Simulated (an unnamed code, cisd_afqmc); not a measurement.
Species: BeO, charge 0, singlet. BeO (SMILES [Be]=[O]).
B3LYP-D3(BJ)/def2-TZVP minimum from the unnamed code:
```
Be
O 1 1.3266
```

Total energies in def2-SVP, 8 correlated electrons, 2 frozen orbitals. Open shells are spin-unrestricted; no spin-orbit coupling. Correlated methods leave the cores frozen. No relativity. AFQMC is phaseless with a CISD trial state; ± is one standard error, without the phaseless bias. Outlying blocks are dropped, and bars are widened where a walk drifts. Over all cases where full CI ran beside it in this data, AFQMC minus full CI had a median of +0.1 mEh and passed +0.4 mEh in a tenth of the cases. The T1 diagnostic of BeO ([Be]=[O], singlet) reaches 0.045 in the sets run.

```csv
method,program,energy (Eh),error against FCI (mEh)
HF,unnamed code,-89.32149,241.22
MP2,unnamed code,-89.55835,4.36
CCSD,unnamed code,-89.55161,11.11
CCSD(T),unnamed code,-89.56082,1.90
CCSDT(Q),unnamed code,-89.56363,-0.92
CCSDTQ,unnamed code,-89.56289,-0.18
AFQMC/CISD,cisd_afqmc,-89.5620 ± 0.0004,0.7 ± 0.4
FCI,unnamed code,-89.56272,0.00
```

Rough core times of the unnamed code's runs on a shared machine: CCSD(T) under 20 s, CCSDT(Q) under 20 s, CCSDTQ 50 s, FCI 2 min.
